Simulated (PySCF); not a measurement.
Members of one series of related molecules.

All values: PBE0/pcSseg-1 (PySCF) at GFN2-xTB geometries, gas phase, one conformer each.

Question: Rank by HOMO–LUMO gap, highest first.
A. `FC(F)(F)P1CCOCC1`
B. `CCP1CCOCC1`
C. `C/C=C\P1CCOCC1`
D. `C1OCCP(CSC)C1`

Answer: A (7.76 eV), B (7.60 eV), D (7.02 eV), C (6.39 eV).

All values together:

```tsv
SMILES	change	formula	μ (D)	HOMO (eV)	LUMO (eV)	lowest IAO charge (e)	highest IAO charge (e)	lowest Hirshfeld charge (e)	highest Hirshfeld charge (e)
CCP1CCOCC1	parent	C6H13OP	1.12	-6.65	0.95	-0.460 (C)	+0.460 (P)	-0.149 (O)	+0.140 (P)
C/C=C\P1CCOCC1	C2H5 replaced by propenyl	C7H13OP	1.28	-6.46	-0.07	-0.455 (C)	+0.469 (P)	-0.148 (O)	+0.146 (P)
FC(F)(F)P1CCOCC1	C2H5 replaced by CF3	C5H8F3OP	1.79	-7.60	0.16	-0.465 (C)	+0.628 (C)	-0.144 (O)	+0.209 (C)
COC(=O)P1CCOCC1	C2H5 replaced by COOCH3	C6H11O3P	2.01	-6.70	-0.29	-0.461 (O/C)	+0.467 (P)	-0.248 (O)	+0.154 (C)
CSCP1CCOCC1	C2H5 replaced by CH2SCH3	C6H13OPS	1.41	-6.29	0.73	-0.523 (C)	+0.465 (P)	-0.148 (O)	+0.147 (P)
```

Conformers: `[CH3:1][CH2:2][P:3]1[CH2:4][CH2:5][O:6][CH2:7][CH2:8]1` with C1–C2–P3–C4 173°, C2–P3–C4–C5 -156°, P3–C4–C5–O6 65°, C4–C5–O6–C7 -66°, C5–O6–C7–C8 66°; `[CH3:1]/[CH:2]=[CH:3]\[P:4]1[CH2:5][CH2:6][O:7][CH2:8][CH2:9]1` with C2–C3–P4–C5 -86°, C3–P4–C5–C6 -156°, P4–C5–C6–O7 66°, C5–C6–O7–C8 -66°, C6–O7–C8–C9 66°; `[F:1][C:2]([F:3])([F:4])[P:5]1[CH2:6][CH2:7][O:8][CH2:9][CH2:10]1` with C2–P5–C6–C7 156°, P5–C6–C7–O8 -66°, C6–C7–O8–C9 66°, C7–O8–C9–C10 -66°; `[CH3:1][O:2][C:3](=[O:4])[P:5]1[CH2:6][CH2:7][O:8][CH2:9][CH2:10]1` with C1–O2–C3–O4 0°, O2–C3–P5–C6 -51°, C3–P5–C6–C7 -56°, P5–C6–C7–O8 -59°, C6–C7–O8–C9 69°, C7–O8–C9–C10 -68°; `[CH3:1][S:2][CH2:3][P:4]1[CH2:5][CH2:6][O:7][CH2:8][CH2:9]1` with C1–S2–C3–P4 -67°, S2–C3–P4–C5 -74°, C3–P4–C5–C6 -155°, P4–C5–C6–O7 65°, C5–C6–O7–C8 -65°, C6–O7–C8–C9 66°.

Give the shifts from the parent, `CCP1CCOCC1`.

```csv
SMILES,change in μ (D),change in HOMO (eV),change in LUMO (eV)
C/C=C\P1CCOCC1,+0.16,+0.19,-1.02
FC(F)(F)P1CCOCC1,+0.67,-0.95,-0.79
COC(=O)P1CCOCC1,+0.89,-0.05,-1.24
CSCP1CCOCC1,+0.29,+0.36,-0.22
```

Run times: 5 timed runs behind this (PBE0/pcSseg-1 NMR shielding; inputs of 18 to 22 atoms) needed 37 s to 1.7 min of wall time each (median 47 s), on one thread of various Arm Neoverse processors (where recorded). Some hosts were shared with other jobs, which can slow a run.
